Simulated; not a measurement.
Born–Oppenheimer molecular dynamics of C₄H₁₂FGa (18 atoms, charge 0, multiplicity 1). It starts at the highest image of a converged band. Of that band: Neighbouring images differ by up to 1.4 eV, so the band resolves the path poorly. A vibrational analysis at the climbing image gives one clearly imaginary mode, 536i cm⁻¹: a first-order saddle point.

Level of theory: RKS PBE/def2-SVP.

| Quantity | Value |
| --- | --- |
| ensemble | NVE (velocity Verlet) |
| time step | 0.5 fs |
| steps asked | 200 |
| starting velocities drawn for | 300 K |
| seed | 10031 |

First frame:

```xyz
18
Properties=species:S:1:pos:R:3
Ga -0.181 -0.172 -0.030
C -0.237 0.187 2.106
H -1.146 0.823 1.984
H -0.596 -0.539 2.877
C 0.948 0.997 2.647
H 0.733 1.467 3.630
H 1.846 0.359 2.780
H 1.239 1.811 1.952
C 1.420 0.615 -0.875
H 1.624 0.122 -1.847
H 1.272 1.697 -1.072
H 2.310 0.498 -0.227
C -1.979 -0.523 -0.768
H -2.586 -1.120 -0.059
H -2.511 0.431 -0.962
H -1.915 -1.074 -1.728
F 0.436 -1.996 0.862
H 0.164 -1.166 1.546
```

What does the run give?

All steps were run.

```json
{
  "steps done": "200",
  "time covered": "100 fs",
  "mean temperature over the second half": "189 K",
  "spread of the potential energy over the second half": "3.8 meV per atom",
  "mean potential energy of the second half above the start": "12.9 meV per atom"
}
```

The conserved energy stayed within 0.2 meV per atom of its start (net change 0.14 meV per atom), so the integration is sound. A run of 0.1 ps of so small a system gives no equilibrium averages. The orbitals stay closed-shell, which can raise the energy where a bond breaks towards radicals; this wasn't checked here.

What happens to the structure?

Between its relaxed ends the band would form Ga1–F17, C2–H18 and break Ga1–C2, F17–H18. These pairs go: Ga1–F17 2.12 → 2.69 Å, C2–H18 1.52 → 2.33 Å, Ga1–C2 2.17 → 2.06 Å, F17–H18 1.11 → 0.98 Å. In the last frame they stand as before the step (other bonds may differ from the relaxed reactants and products). Also parted: Ga1–H18 1.90 → 2.55 Å. It ends as C4H11Ga + FH. Pairs count as bonded within 1.25 times the sum of covalent radii (0.12 Å more for H–H). The details hang on the random start.

How do temperature and energy run in time?


```csv
time (fs),T (K),potential energy less start (eV),conserved less start (meV/atom)
0,300,0.000,0.00
5,176,0.258,0.05
10,152,0.307,0.07
15,149,0.314,0.09
20,135,0.344,0.15
25,198,0.212,0.13
30,140,0.335,0.16
35,182,0.247,0.15
40,140,0.333,0.15
45,170,0.272,0.11
50,201,0.207,0.09
55,185,0.238,0.06
60,253,0.098,0.01
65,184,0.241,0.05
70,252,0.100,0.00
75,211,0.186,0.06
80,145,0.323,0.11
85,198,0.213,0.10
90,120,0.376,0.18
95,181,0.250,0.14
100,153,0.306,0.14
```

Run time: 6.4 min on 4 threads of Arm Neoverse V2, with other jobs on the host, peak memory 0.25 GiB.
